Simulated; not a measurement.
CrCl octafluoroporphyrin (C20H4ClCrF8N4), relaxed as a quartet with UKS PBE-D4/def2-SVP, starting from the force-field geometry. Force threshold 0.03 eV/Å.

Single mean-field runs in def2-SVP are fitted with def2-universal-jkfit.

Start:

Cartesian coordinates in Å:
```
F 3.0564 -2.7692 -3.7033
C 2.5208 -2.4129 -2.5497
C 2.7654 -3.0317 -1.3010
F 3.6102 -4.0769 -1.1153
C 1.9941 -2.3787 -0.3127
C 1.9580 -2.7013 1.0499
C 1.1971 -2.0416 2.0420
N 0.3236 -0.9684 1.8161
C -0.2330 -0.6067 3.0504
C -1.2019 0.4205 3.2507
C -1.6946 1.2791 2.3042
N -1.3798 1.2505 0.9252
C -2.1265 2.2662 0.2834
C -2.0718 2.5958 -1.0782
C -1.3359 1.9501 -2.0657
N -0.4370 0.8662 -1.8257
C 0.1397 0.5128 -3.1010
C 1.0601 -0.5109 -3.2993
C 1.6009 -1.3768 -2.3159
N 1.2486 -1.3653 -0.9396
C -0.4024 1.3692 -4.0446
F -0.1060 1.3490 -5.3781
C -1.2951 2.2789 -3.4322
F -1.9810 3.2195 -4.0463
C -2.8838 2.9182 1.2645
F -3.7273 3.9821 1.0770
C -2.6285 2.3002 2.5022
F -3.1857 2.6558 3.6735
C 0.2644 -1.4826 4.0194
F -0.0242 -1.4832 5.3479
C 1.1571 -2.3572 3.4184
F 1.8618 -3.3352 4.0125
H 2.5769 -3.5110 1.3803
H -1.5371 0.5700 4.2767
H -2.7034 3.4003 -1.4044
H 1.3967 -0.6799 -4.2822
Cr 0.2750 0.2417 0.0842
Cl 1.9481 1.6637 0.4171
```

| step | energy (eV) | largest force component (eV/Å) | SCF passes |
| --- | --- | --- | --- |
| 1 | -89341.1932 | 3.333 | 33 |
| 2 | -89342.1592 | 1.796 | 32 |
| 3 | -89342.3898 | 0.405 | 27 |
| 4 | -89342.4200 | 0.149 | 25 |
| 5 | -89342.4267 | 0.047 | 25 |
| 6 | -89342.4277 | 0.020 | 24 |

Force components are those of the run's own axes.

End:

```tsv
atom	x (Å)	y (Å)	z (Å)
F1	3.014	-2.688	-3.705
C2	2.511	-2.403	-2.508
C3	2.763	-3.008	-1.300
F4	3.572	-4.027	-1.029
C5	1.958	-2.326	-0.313
C6	1.949	-2.649	1.042
C7	1.171	-1.996	1.996
N8	0.304	-0.947	1.763
C9	-0.236	-0.603	2.987
C10	-1.151	0.421	3.225
C11	-1.660	1.259	2.236
N12	-1.351	1.216	0.891
C13	-2.066	2.234	0.289
C14	-2.044	2.567	-1.063
C15	-1.280	1.903	-2.020
N16	-0.437	0.833	-1.792
C17	0.127	0.510	-3.011
C18	1.055	-0.503	-3.246
C19	1.552	-1.351	-2.259
N20	1.218	-1.330	-0.919
C21	-0.391	1.385	-4.038
F22	-0.052	1.312	-5.321
C23	-1.263	2.250	-3.423
F24	-1.986	3.228	-3.958
C25	-2.864	2.922	1.278
F26	-3.676	3.939	1.006
C27	-2.613	2.317	2.486
F28	-3.119	2.598	3.682
C29	0.287	-1.473	4.015
F30	-0.056	-1.404	5.297
C31	1.160	-2.338	3.400
F32	1.879	-3.320	3.935
H33	2.595	-3.470	1.380
H34	-1.491	0.577	4.257
H35	-2.669	3.407	-1.396
H36	1.416	-0.641	-4.274
Cr37	0.115	0.098	0.025
Cl38	1.760	1.501	0.385
```

By distances, no bond broke or formed. The bond that changes most is N20–Cr37, from 2.14 to 2.04 Å (atoms count from 1).

No frequencies were taken in this run, so the end may be a saddle point.

Hardware: 2 threads of AMD EPYC 7R13 on a shared host and a share (18 GiB) of an NVIDIA H100 80GB HBM3. Wall time 38 s.
